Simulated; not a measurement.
# Nudged elastic band run: C$_{2}$H$_{3}$BO$_{2}$

Input:

```yaml
crystal:
  periodic: [false, false, false]
  atoms:
    - { symbol: O, position_ang: [2.241889, -1.298259, 1.151898] }
    - { symbol: C, position_ang: [1.441995, -0.516566, 0.913142] }
    - { symbol: B, position_ang: [0.398035, 0.484399, 0.591065] }
    - { symbol: C, position_ang: [-0.493271, -0.03201, -0.445681] }
    - { symbol: O, position_ang: [-1.530289, 0.654071, -0.936251] }
    - { symbol: H, position_ang: [0.388403, 1.537119, 1.168486] }
    - { symbol: H, position_ang: [-0.359618, -1.030298, -0.888385] }
    - { symbol: H, position_ang: [-1.994943, 0.144444, -1.610074] }
basis:
  gaussian: { orbitals: def2-SVP }
hamiltonian:
  xc: cam_b3lyp
  dispersion: d4
neb:
  order_check: false
  images: 4
  f_tol: 0.03
  max_iterations: 60
  climbing: false
  final_atoms:
    - { symbol: O, position_ang: [2.43168311, -1.87183526, 1.21086152] }
    - { symbol: C, position_ang: [1.61191314, -1.09738091, 0.88939337] }
    - { symbol: B, position_ang: [-0.19163781, 0.75862527, 0.22063268] }
    - { symbol: C, position_ang: [0.70045384, -0.28390371, 0.51112271] }
    - { symbol: O, position_ang: [-1.36707354, 0.27235898, -0.75917761] }
    - { symbol: H, position_ang: [-0.3952434, 1.92139556, 0.44163506] }
    - { symbol: H, position_ang: [-1.61536598, 0.85292135, -1.49819406] }
    - { symbol: H, position_ang: [-1.08252835, -0.60928128, -1.07207367] }
  initial_path:
    images:
      - { positions_ang: [[2.241889, -1.298259, 1.151898], [1.441995, -0.516566, 0.913142], [0.398035, 0.484399, 0.591065], [-0.493271, -0.03201, -0.445681], [-1.530289, 0.654071, -0.936251], [0.388403, 1.537119, 1.168486], [-0.359618, -1.030298, -0.888385], [-1.994943, 0.144444, -1.610074]] }
      - { positions_ang: [[1.93288636, -1.47696978, 1.04374741], [1.21501597, -0.58717313, 0.73696637], [0.41593793, 0.65408405, 0.60614006], [-0.22954459, 0.01156249, -0.47522039], [-1.41839528, 0.26843464, -0.77452123], [0.42299596, 1.70282953, 1.19457956], [-0.52632724, -0.31544079, -0.94575363], [-1.72036811, -0.31442702, -1.44173815]] }
      - { positions_ang: [[1.62388372, -1.65568056, 0.93559681], [0.98803695, -0.65778026, 0.56079074], [0.43384086, 0.8237691, 0.62121512], [0.03418181, 0.05513498, -0.50475978], [-1.30650156, -0.11720171, -0.61279147], [0.45758893, 1.86854006, 1.22067312], [-0.69303649, 0.39941642, -1.00312225], [-1.44579322, -0.77329803, -1.2734023]] }
      - { positions_ang: [[1.66184254, -1.77039582, 0.94738952], [1.02202058, -0.77394324, 0.55604101], [0.3159063, 0.87861435, 0.54712866], [0.27292678, 0.00475624, -0.31339904], [-1.27385847, -0.19354412, -0.57737679], [0.30085965, 1.94539538, 1.07530293], [-0.94418608, 0.77606029, -1.12508406], [-1.26331029, -0.92404309, -1.16580224]] }
      - { positions_ang: [[2.04676282, -1.82111554, 1.07912552], [1.31696686, -0.93566208, 0.72271719], [0.06213424, 0.81861981, 0.38388067], [0.48669031, -0.13957373, 0.09886184], [-1.320466, 0.03940743, -0.6682772], [-0.04719188, 1.93339547, 0.758469], [-1.27977603, 0.81449082, -1.31163906], [-1.17291932, -0.76666218, -1.11893795]] }
      - { positions_ang: [[2.43168311, -1.87183526, 1.21086152], [1.61191314, -1.09738091, 0.88939337], [-0.19163781, 0.75862527, 0.22063268], [0.70045384, -0.28390371, 0.51112271], [-1.36707354, 0.27235898, -0.75917761], [-0.3952434, 1.92139556, 0.44163506], [-1.61536598, 0.85292135, -1.49819406], [-1.08252835, -0.60928128, -1.07207367]] }
```

Run as:

```bash
$ dft run input.yaml --threads 2 --pin off --max-ram 3072MiB --backend cpu --events-out ev --progress --plain --runs-dir out
```

Output, in part (warnings, iteration lines):

```
NEB end point (image 0): max|allowed force component| = 8.980e-3 eV/Å (the criterion of neb.relax_end_points is 1.000e-2)
NEB end point (image 5): max|allowed force component| = 1.017e-2 eV/Å (the criterion of neb.relax_end_points is 1.000e-2)
NEB iter   1: max|band force component| = 5.129e1 eV/Å  barrier→ = 15.7323 eV  barrier← = 15.3441 eV  Δτ_max = 0.2000 Å  (189 SCF iters)
NEB iter   2: max|band force component| = 8.330e0 eV/Å  barrier→ = 5.9934 eV  barrier← = 5.6053 eV  Δτ_max = 0.1966 Å  (170 SCF iters)
NEB iter   3: max|band force component| = 5.655e0 eV/Å  barrier→ = 5.1655 eV  barrier← = 4.7774 eV  Δτ_max = 0.1931 Å  (155 SCF iters)
NEB iter   4: max|band force component| = 3.367e0 eV/Å  barrier→ = 4.6281 eV  barrier← = 4.2400 eV  Δτ_max = 0.2000 Å  (155 SCF iters)
NEB iter   5: max|band force component| = 5.753e0 eV/Å  barrier→ = 4.2209 eV  barrier← = 3.8328 eV  Δτ_max = 0.1005 Å  (155 SCF iters)
NEB iter   6: max|band force component| = 3.243e0 eV/Å  barrier→ = 3.8825 eV  barrier← = 3.4944 eV  Δτ_max = 0.1024 Å  (141 SCF iters)
NEB iter   7: max|band force component| = 1.467e0 eV/Å  barrier→ = 3.5737 eV  barrier← = 3.1855 eV  Δτ_max = 0.1976 Å  (140 SCF iters)
NEB iter   8: max|band force component| = 2.774e0 eV/Å  barrier→ = 2.8277 eV  barrier← = 2.4395 eV  Δτ_max = 0.0995 Å  (153 SCF iters)
NEB iter   9: max|band force component| = 2.844e0 eV/Å  barrier→ = 2.4684 eV  barrier← = 2.0803 eV  Δτ_max = 0.0502 Å  (139 SCF iters)
NEB iter  10: max|band force component| = 1.917e0 eV/Å  barrier→ = 2.2505 eV  barrier← = 1.8624 eV  Δτ_max = 0.0992 Å  (136 SCF iters)
NEB iter  11: max|band force component| = 7.965e-1 eV/Å  barrier→ = 1.9512 eV  barrier← = 1.5631 eV  Δτ_max = 0.2000 Å  (139 SCF iters)
NEB iter  12: max|band force component| = 1.889e0 eV/Å  barrier→ = 1.6650 eV  barrier← = 1.2769 eV  Δτ_max = 0.1004 Å  (150 SCF iters)
NEB iter  13: max|band force component| = 8.285e-1 eV/Å  barrier→ = 1.7539 eV  barrier← = 1.3658 eV  Δτ_max = 0.2000 Å  (139 SCF iters)
NEB iter  14: max|band force component| = 7.960e-1 eV/Å  barrier→ = 1.7327 eV  barrier← = 1.3446 eV  Δτ_max = 0.2000 Å  (139 SCF iters)
NEB iter  15: max|band force component| = 8.866e-1 eV/Å  barrier→ = 1.7136 eV  barrier← = 1.3255 eV  Δτ_max = 0.1009 Å  (150 SCF iters)
NEB iter  16: max|band force component| = 7.303e-1 eV/Å  barrier→ = 1.6691 eV  barrier← = 1.2809 eV  Δτ_max = 0.1012 Å  (137 SCF iters)
NEB iter  17: max|band force component| = 4.353e-1 eV/Å  barrier→ = 1.5876 eV  barrier← = 1.1994 eV  Δτ_max = 0.1010 Å  (138 SCF iters)
NEB iter  18: max|band force component| = 2.857e-1 eV/Å  barrier→ = 1.5593 eV  barrier← = 1.1711 eV  Δτ_max = 0.1009 Å  (140 SCF iters)
NEB iter  19: max|band force component| = 3.369e-1 eV/Å  barrier→ = 1.5485 eV  barrier← = 1.1604 eV  Δτ_max = 0.0506 Å  (136 SCF iters)
NEB iter  20: max|band force component| = 2.074e-1 eV/Å  barrier→ = 1.5642 eV  barrier← = 1.1760 eV  Δτ_max = 0.0503 Å  (139 SCF iters)
NEB iter  21: max|band force component| = 2.151e-1 eV/Å  barrier→ = 1.5540 eV  barrier← = 1.1659 eV  Δτ_max = 0.0504 Å  (139 SCF iters)
NEB iter  22: max|band force component| = 2.268e-1 eV/Å  barrier→ = 1.5276 eV  barrier← = 1.1395 eV  Δτ_max = 0.0501 Å  (140 SCF iters)
NEB iter  23: max|band force component| = 2.770e-1 eV/Å  barrier→ = 1.4752 eV  barrier← = 1.0871 eV  Δτ_max = 0.1010 Å  (140 SCF iters)
NEB iter  24: max|band force component| = 3.064e-1 eV/Å  barrier→ = 1.4075 eV  barrier← = 1.0194 eV  Δτ_max = 0.1005 Å  (138 SCF iters)
NEB iter  25: max|band force component| = 3.670e-1 eV/Å  barrier→ = 1.3120 eV  barrier← = 0.9239 eV  Δτ_max = 0.0501 Å  (141 SCF iters)
NEB iter  26: max|band force component| = 4.418e-1 eV/Å  barrier→ = 1.2897 eV  barrier← = 0.9015 eV  Δτ_max = 0.0502 Å  (141 SCF iters)
NEB iter  27: max|band force component| = 5.375e-1 eV/Å  barrier→ = 1.2482 eV  barrier← = 0.8600 eV  Δτ_max = 0.0498 Å  (142 SCF iters)
NEB iter  28: max|band force component| = 5.302e-1 eV/Å  barrier→ = 1.2238 eV  barrier← = 0.8357 eV  Δτ_max = 0.0991 Å  (143 SCF iters)
NEB iter  29: max|band force component| = 7.557e-1 eV/Å  barrier→ = 1.3109 eV  barrier← = 0.9227 eV  Δτ_max = 0.0483 Å  (140 SCF iters)
NEB iter  30: max|band force component| = 4.980e-1 eV/Å  barrier→ = 1.2688 eV  barrier← = 0.8806 eV  Δτ_max = 0.1004 Å  (143 SCF iters)
NEB iter  31: max|band force component| = 7.738e-1 eV/Å  barrier→ = 1.2539 eV  barrier← = 0.8658 eV  Δτ_max = 0.0500 Å  (140 SCF iters)
NEB iter  32: max|band force component| = 7.120e-1 eV/Å  barrier→ = 1.1598 eV  barrier← = 0.7717 eV  Δτ_max = 0.0502 Å  (141 SCF iters)
NEB iter  33: max|band force component| = 1.090e0 eV/Å  barrier→ = 1.0649 eV  barrier← = 0.6768 eV  Δτ_max = 0.0500 Å  (141 SCF iters)
NEB iter  34: max|band force component| = 1.472e0 eV/Å  barrier→ = 0.9623 eV  barrier← = 0.5741 eV  Δτ_max = 0.1012 Å  (143 SCF iters)
NEB iter  35: max|band force component| = 2.078e0 eV/Å  barrier→ = 0.7550 eV  barrier← = 0.3668 eV  Δτ_max = 0.1021 Å  (141 SCF iters)
NEB iter  36: max|band force component| = 2.387e0 eV/Å  barrier→ = 0.6365 eV  barrier← = 0.2483 eV  Δτ_max = 0.2000 Å  (143 SCF iters)
NEB iter  37: max|band force component| = 2.535e0 eV/Å  barrier→ = 0.5199 eV  barrier← = 0.1318 eV  Δτ_max = 0.0989 Å  (157 SCF iters)
NEB iter  38: max|band force component| = 2.422e0 eV/Å  barrier→ = 0.5211 eV  barrier← = 0.1329 eV  Δτ_max = 0.1980 Å  (143 SCF iters)
NEB iter  39: max|band force component| = 2.209e0 eV/Å  barrier→ = 0.5185 eV  barrier← = 0.1304 eV  Δτ_max = 0.1973 Å  (140 SCF iters)
NEB iter  40: max|band force component| = 7.092e-1 eV/Å  barrier→ = 0.5093 eV  barrier← = 0.1212 eV  Δτ_max = 0.1976 Å  (141 SCF iters)
NEB iter  41: max|band force component| = 1.861e0 eV/Å  barrier→ = 0.5731 eV  barrier← = 0.1849 eV  Δτ_max = 0.1005 Å  (159 SCF iters)
NEB iter  42: max|band force component| = 7.025e-1 eV/Å  barrier→ = 0.5788 eV  barrier← = 0.1906 eV  Δτ_max = 0.1996 Å  (141 SCF iters)
NEB iter  43: max|band force component| = 5.779e-1 eV/Å  barrier→ = 0.6099 eV  barrier← = 0.2217 eV  Δτ_max = 0.2000 Å  (153 SCF iters)
NEB iter  44: max|band force component| = 5.898e-1 eV/Å  barrier→ = 0.6818 eV  barrier← = 0.2937 eV  Δτ_max = 0.2000 Å  (146 SCF iters)
NEB iter  45: max|band force component| = 6.742e-1 eV/Å  barrier→ = 0.7563 eV  barrier← = 0.3682 eV  Δτ_max = 0.1008 Å  (143 SCF iters)
NEB iter  46: max|band force component| = 3.696e-1 eV/Å  barrier→ = 0.7945 eV  barrier← = 0.4064 eV  Δτ_max = 0.1006 Å  (140 SCF iters)
NEB iter  47: max|band force component| = 1.843e-1 eV/Å  barrier→ = 0.8329 eV  barrier← = 0.4447 eV  Δτ_max = 0.1738 Å  (139 SCF iters)
NEB iter  48: max|band force component| = 2.013e-1 eV/Å  barrier→ = 0.9455 eV  barrier← = 0.5574 eV  Δτ_max = 0.0765 Å  (136 SCF iters)
NEB iter  49: max|band force component| = 1.094e-1 eV/Å  barrier→ = 0.9483 eV  barrier← = 0.5602 eV  Δτ_max = 0.0872 Å  (143 SCF iters)
NEB iter  50: max|band force component| = 6.967e-1 eV/Å  barrier→ = 0.8783 eV  barrier← = 0.4902 eV  Δτ_max = 0.0438 Å  (137 SCF iters)
NEB iter  51: max|band force component| = 2.108e-1 eV/Å  barrier→ = 0.8442 eV  barrier← = 0.4561 eV  Δτ_max = 0.0869 Å  (139 SCF iters)
NEB iter  52: max|band force component| = 7.378e-1 eV/Å  barrier→ = 0.7806 eV  barrier← = 0.3924 eV  Δτ_max = 0.0439 Å  (137 SCF iters)
NEB iter  53: max|band force component| = 2.566e-1 eV/Å  barrier→ = 0.7491 eV  barrier← = 0.3609 eV  Δτ_max = 0.0877 Å  (140 SCF iters)
NEB iter  54: max|band force component| = 1.406e-1 eV/Å  barrier→ = 0.8080 eV  barrier← = 0.4198 eV  Δτ_max = 0.1763 Å  (141 SCF iters)
NEB iter  55: max|band force component| = 8.065e-1 eV/Å  barrier→ = 1.0046 eV  barrier← = 0.6165 eV  Δτ_max = 0.0879 Å  (144 SCF iters)
NEB iter  56: max|band force component| = 7.665e-1 eV/Å  barrier→ = 1.0756 eV  barrier← = 0.6875 eV  Δτ_max = 0.0879 Å  (137 SCF iters)
NEB iter  57: max|band force component| = 3.319e-1 eV/Å  barrier→ = 1.1208 eV  barrier← = 0.7327 eV  Δτ_max = 0.1777 Å  (137 SCF iters)
NEB iter  58: max|band force component| = 6.277e-1 eV/Å  barrier→ = 0.9150 eV  barrier← = 0.5268 eV  Δτ_max = 0.1398 Å  (147 SCF iters)
NEB iter  59: max|band force component| = 2.033e-1 eV/Å  barrier→ = 0.8221 eV  barrier← = 0.4339 eV  Δτ_max = 0.2000 Å  (139 SCF iters)
NEB iter  60: max|band force component| = 7.069e-1 eV/Å  barrier→ = 1.0438 eV  barrier← = 0.6556 eV  Δτ_max = 0.1010 Å  (148 SCF iters)
Error: NEB band did not converge after 60 iterations: max|band force component| = 7.07e-1 eV/Å (threshold 3.0e-2); raise `neb.max_iterations` in a new run, which can start from the last band evaluated (`neb.initial_path`, with `crystal.atoms` and `neb.final_atoms` set to its first and last images), …
```

The run ended unconverged. The band didn't meet its force threshold, so its energies are provisional: the largest band force was still 0.71 eV/Å, and over the last iterations the top moved between 0.82 and 1.04 eV. Neighbouring images lie up to 2.5 Å apart, so the band is torn or far too coarse. Inner images lie below an end point, which means an intermediate or an end that isn't the lowest structure nearby. The orbitals stay closed-shell, which can raise the energy where a bond breaks towards radicals; this wasn't checked here.

Final band (atoms are numbered from 1 in the order of the input):

```tsv
image	path coordinate (Å)	energy (eV)	C2–B3 (Å)	C4–O5 (Å)	C4–H7 (Å)
0	0.00	0.00	1.48	1.34	1.10
1	2.48	0.50	1.47	1.34	1.10
2	4.97	-2.28	2.53	2.47	1.09
3	7.43	1.04	2.00	2.56	2.35
4	9.72	0.41	2.63	2.50	2.42
5	12.00	0.39	2.67	2.49	3.27
```

Run time: 6.1 min on 2 threads of Intel(R) Xeon(R) Platinum 8488C (Sapphire Rapids), on a shared host, peak memory 0.2 GiB.
